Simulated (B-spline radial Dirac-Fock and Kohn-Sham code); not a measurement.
Es: scattering cross sections and density moments

System: atomic einsteinium, configuration [Rn] 5f10 6d1 7s2 (not the ground configuration).

Input file task.json (cfg lists n, l and occupation; rrms is the nuclear radius in fm):

```json
{"items": [{
  "Z": 99,
  "q": 0,
  "cfg": [[1, 0, 2], [2, 0, 2], [2, 1, 6], [3, 0, 2], [3, 1, 6], [3, 2, 10], [4, 0, 2], [4, 1, 6], [4, 2, 10], [4, 3, 14], [5, 0, 2], [5, 1, 6], [5, 2, 10], [5, 3, 10], [6, 0, 2], [6, 1, 6], [6, 2, 1], [7, 0, 2]],
  "A": 252,
  "rrms": 5.8505,
  "do": ["scatter"],
  "s": [0.0, 0.05, 0.1, 0.15, 0.2, 0.25, 0.3, 0.35, 0.4, 0.45, 0.5, 0.6, 0.7, 0.8, 0.9, 1.0, 1.1, 1.2, 1.4, 1.6, 1.8, 2.0, 2.5, 3.0, 3.5, 4.0, 5.0, 6.0],
  "pz": [0, 0.1, 0.14, 0.2, 0.29, 0.41, 0.58, 0.82, 1.2, 1.7, 2.3, 3.3, 4.7, 6.7, 9.5, 14.0, 19.0, 27.0, 39.0, 55.0, 78.0],
  "hv_scatter": [1000, 5000, 10000, 20000, 30000, 50000, 500000, 1000000]
}]}
```

Run with: `python xray_run.py task.json out`

Level of theory: configuration-average Dirac-Fock orbitals; an atomic code on a B-spline grid.

| Item | Value |
| --- | --- |
| Sum of ⟨r⟩ | 59.37 bohr |
| Sum of ⟨r²⟩ | 96.31 bohr² |
| Sum of ⟨1/r⟩ | 902.30 per bohr |
| Langevin diamagnetic susceptibility | -76.3 × 10⁻⁶ cm³/mol |
| Lamb shielding (α²/3)Σ⟨1/r⟩ | 16020 ppm |

Coherent scattering is the Thomson cross section weighted by f₀², without anomalous dispersion; incoherent scattering is Klein-Nishina weighted by S. The Lamb formula is the non-relativistic shielding expression. Electron correlation is left out.

```
hν (keV)  coherent (b)  incoherent (b)  incoherent per electron (b)
       1          6257           1.632                       0.0165
       5          4143           10.35                        0.105
      10          2554           17.96                        0.181
      20          1271           27.54                        0.278
      30         754.3           32.67                        0.330
      50         367.0           37.83                        0.382
     500         6.933           27.73                        0.280
    1000         1.852           20.63                        0.208
```

Incoherent scattering overtakes coherent scattering between 50 and 500 keV.

Values without a named source are computed, but for edge energies of neutral atoms, which are taken from tables.
